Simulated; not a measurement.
C$_{3}$BF$_{9}$O$_{3}$ (`FC(F)(F)OB(OC(F)(F)F)OC(F)(F)F`) at its PBE0-D4/def2-TZVP geometry, where that method's forces vanish. Total charge 0; spin multiplicity 1.

```xyz
16

F    -0.1739   -2.9473    1.8466
C    -0.5825   -1.7183    1.5956
F    -1.8810   -1.7504    1.3191
F    -0.4051   -0.9807    2.6857
O     0.1370   -1.2408    0.5498
B    -0.0002   -0.0001   -0.0002
O    -0.9210    0.8712    0.5035
C    -1.1469    2.1263    0.0418
F    -1.5365    2.1152   -1.2278
F    -0.0604    2.8838    0.1392
F    -2.1041    2.6652    0.7723
O     0.7833    0.3693   -1.0540
C     1.7293   -0.4079   -1.6374
F     2.2787    0.2825   -2.6181
F     2.6792   -0.7494   -0.7742
F     1.2038   -1.5184   -2.1419
```

What forces (eV/Å) does ωB97M-V/def2-TZVPP give on these atoms in the Gaussian-basis code of the program? (An estimate is asked.)

Computed: 
```
F1   0.073 -0.235  0.053
C2   0.014  0.011 -0.021
F3  -0.230  0.012 -0.064
F4   0.035  0.151  0.182
O5   0.155 -0.097 -0.113
B6   0.000  0.000  0.000
O7  -0.095 -0.105  0.162
C8   0.005 -0.025  0.008
F9  -0.058 -0.021 -0.231
F10  0.208  0.117  0.015
F11 -0.182  0.109  0.135
O12 -0.060  0.201 -0.048
C13 -0.019  0.014  0.013
F14  0.109  0.126 -0.188
F15  0.155 -0.060  0.172
F16 -0.110 -0.199 -0.074
```

Wall-clock times of runs on this molecule (16 atoms): PBE0-D4/def2-TZVPP single point, 1.9 s; B97M-V/def2-TZVPP single point, 2.4 s; wB97M-V/def2-TZVPP single point, 3 s; PBE0-D4/def2-TZVP relaxation, 13 s; PBE0-D4/def2-TZVP vibrational analysis, 80 s. They ran on one NVIDIA H100 GPU, with 11 threads of AMD EPYC 7R13. The hosts were shared, and the program was a development build.
